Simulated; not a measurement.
The numbers below are computed, except where a source is named.
Ar IV, 15 electrons, occupied as [Ne] 3s2 3p3. Code: a radial shooting solver on a logarithmic mesh with Libxc functionals. Model: non-relativistic Kohn-Sham, SCAN, spin-unpolarised, spherical densities, point nucleus; meta-GGA in the generalised Kohn-Sham scheme.

Normalised radial functions P(r) = r R(r), r in bohr:

r,2p,3s,3p
0.009067,0.0140,0.1152,0.0048
0.01022,0.0176,0.1271,0.0061
0.01153,0.0221,0.1398,0.0076
0.01289,0.0274,0.1524,0.0094
0.01454,0.0343,0.1665,0.0118
0.01639,0.0429,0.1812,0.0148
0.01848,0.0535,0.1961,0.0184
0.02067,0.0656,0.2101,0.0226
0.0233,0.0815,0.2247,0.0281
0.02628,0.1010,0.2385,0.0348
0.02963,0.1246,0.2510,0.0429
0.03314,0.1512,0.2606,0.0521
0.03736,0.1853,0.2681,0.0638
0.04212,0.2261,0.2716,0.0778
0.0475,0.2745,0.2701,0.0943
0.05312,0.3272,0.2630,0.1123
0.0599,0.3927,0.2482,0.1346
0.06753,0.4681,0.2247,0.1601
0.07554,0.5477,0.1941,0.1869
0.08517,0.6426,0.1511,0.2185
0.09603,0.7468,0.0974,0.2529
0.1083,0.8604,0.0325,0.2896
0.1211,0.9712,-0.0365,0.3246
0.1365,1.0927,-0.1177,0.3615
0.154,1.2129,-0.2033,0.3958
0.1736,1.3261,-0.2886,0.4248
0.1942,1.4201,-0.3628,0.4444
0.2189,1.5019,-0.4306,0.4538
0.2468,1.5572,-0.4777,0.4480
0.2761,1.5789,-0.4967,0.4252
0.3113,1.5655,-0.4839,0.3792
0.3509,1.5118,-0.4318,0.3086
0.3957,1.4181,-0.3379,0.2127
0.4426,1.2981,-0.2141,0.1015
0.499,1.1415,-0.0483,-0.0372
0.5626,0.9656,0.1452,-0.1933
0.6344,0.7831,0.3497,-0.3561
0.7096,0.6170,0.5388,-0.5079
0.8,0.4544,0.7210,-0.6582
0.902,0.3172,0.8639,-0.7830
1.017,0.2083,0.9537,-0.8715
1.138,0.1337,0.9822,-0.9135
1.283,0.0772,0.9521,-0.9114
1.446,0.0409,0.8666,-0.8616
1.617,0.0207,0.7496,-0.7781
1.824,0.0091,0.6023,-0.6599
2.056,0.0036,0.4515,-0.5260
2.318,0.0012,0.3125,-0.3929
2.593,0.0004,0.2062,-0.2802
2.924,0.0001,0.1207,-0.1807
3.297,0.0000,0.0637,-0.1070
3.717,0.0000,0.0300,-0.0575
4.157,0.0000,0.0133,-0.0293
4.687,0.0000,0.0049,-0.0127

2p: eigenvalue -281.75 eV, 0 radial nodes, <r> = 0.376 bohr, 90 % of the charge inside 0.621 bohr. 3s: eigenvalue -66.351 eV, 2 radial nodes at r = 0.114, 0.515 bohr, <r> = 1.30 bohr, 90 % of the charge inside 1.93 bohr. 3p: eigenvalue -50.181 eV, 1 radial node at r = 0.484 bohr, <r> = 1.40 bohr, 90 % of the charge inside 2.11 bohr.

Time and hardware: the run behind this needed 0.09 s (wall time) on one thread (processor not recorded).
